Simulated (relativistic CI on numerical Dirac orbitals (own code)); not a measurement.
## Electric-dipole transitions in Md XXXII

Method of calculation: Dirac-Coulomb-Breit CI, KLI orbitals optimised for each configuration, QED by a radiative potential, unscaled Slater integrals (own radial code, finite nucleus).

Configuration list (outside the closed core [Kr] 4d10 4f14): 5s²5p⁶5d², 5s²5p⁶5d5f, 5s²5p⁵5d³, 5s²5p⁶5d5g, 5s²5p⁶5d6s, 5s5p⁶5d³, 5s²5p⁵5d²5f, 5s²5p⁶5d6p, 5s²5p⁶5f6s, 5s²5p⁵5d²5g, 5s5p⁶5d²5f, 5s²5p⁶5f², 5s²5p⁵5f³, 5s²5p⁶6s², 5s²5p⁵5f6s². Double excitations out of closed p, d and f shells are left out; levels of such configurations are missing from the list, as are those of other unlisted configurations, and high levels can miss mixing partners. These lack a partner that the ground configuration has and come out too high: 5s²5p⁵5d²5g, 5s5p⁶5d²5f.

```
λ vac (nm)                Lower                  Upper   A (s⁻¹)  log gf  S velocity/length
    4.5157    5s²5p⁶5d² ³F2 [1]   5s²5p⁵5d³ ³D°1 [109]  4.10e+12    0.58               0.84
    4.5851    5s²5p⁶5d² ¹G4 [6]   5s²5p⁵5d³ ¹G°4 [123]  4.67e+12    1.12               0.79
    4.5928    5s²5p⁶5d² ¹G4 [6]   5s²5p⁵5d³ ³D°3 [122]  2.61e+12    0.76               0.90
    4.6124    5s²5p⁶5d² ¹D2 [8]   5s²5p⁵5d³ ³D°3 [150]  3.04e+12    0.83               0.83
    4.6160    5s²5p⁶5d² ³F3 [3]   5s²5p⁵5d³ ³D°2 [118]  3.20e+12    0.71               0.88
    4.6230    5s²5p⁶5d² ³F4 [7]   5s²5p⁵5d³ ³G°5 [143]  4.10e+12    1.16               0.81
    4.6233    5s²5p⁶5d² ³F4 [7]   5s²5p⁵5d³ ³D°3 [142]  2.91e+12    0.82               0.87
    4.6394    5s²5p⁶5d² ³F4 [7]   5s²5p⁵5d³ ³F°4 [139]  3.92e+12    1.06               0.80
    4.7098    5s²5p⁶5d² ³F2 [1]  5s²5p⁶5d6p ³F°2 [107]  3.95e+12    0.82               0.84
    4.8656    5s²5p⁶5d² ¹G4 [6]   5s²5p⁵5d³ ³I°5 [115]  1.38e+12    0.73               0.81
    6.1049    5s²5p⁶5d² ³F2 [1]   5s²5p⁶5d5f ³G°3 [83]  3.25e+12    1.10               0.87
    6.2823    5s²5p⁶5d² ³P0 [2]   5s²5p⁶5d5f ³D°1 [85]  2.12e+12    0.58               0.89
    6.2867    5s²5p⁶5d² ³F3 [3]   5s²5p⁶5d5f ³G°4 [91]  1.81e+12    0.99               0.87
    6.3408    5s²5p⁶5d² ³P2 [4]   5s²5p⁶5d5f ³D°3 [93]  1.15e+12    0.69               0.89
    6.3412    5s²5p⁶5d² ¹G4 [6]   5s²5p⁶5d5f ³G°5 [94]  2.10e+12    1.14               0.90
    6.3819  5s²5p⁵5d³ ³F°3 [13]  5s²5p⁵5d²5f ³G4 [192]  2.14e+12    1.07               0.90
    6.7851    5s²5p⁶5d² ³F4 [7]  5s²5p⁶5d5f ¹H°5 [102]  1.37e+12    1.02               0.95
    6.8927    5s²5p⁶5d² ¹D2 [8]  5s²5p⁶5d5f ¹F°3 [101]  1.64e+12    0.91               0.88
    6.9844    5s²5p⁶5d² ³F4 [7]   5s²5p⁶5d5f ³F°4 [95]  1.42e+12    0.97               0.82
    7.2157    5s²5p⁶5d² ³F4 [7]    5s²5p⁵5d³ ³D°3 [89]  1.08e+12    0.77               0.84
```

Terms are leading LS components. Brackets give the number of a level in order of energy, since labels repeat. The list gives strong lines, with weight on those to low levels, among the lowest 200 of 1637 levels, so that lines to higher ones, which can be the strongest, are missing. Levels whose partners in the same complex of configurations lie outside the list can be far off, and so can their lines. Rates are taken at the computed energies, electric ones in the length gauge. A velocity-to-length ratio far from 1 marks an uncertain rate.

At this charge energies of transitions that change n are usually good to better than 1 %, and those within a shell (Δn = 0) to a few per cent. Terms inside the open d or f shell come out 10 to 20 % too wide with unscaled integrals.

LS names give the leading component of a level, which can be under half, so a name can repeat, a term be missing and a line seem to break the LS rules.

The run behind this took 2.8 s of wall time on one thread of Arm Neoverse N1. The host was shared with other jobs.
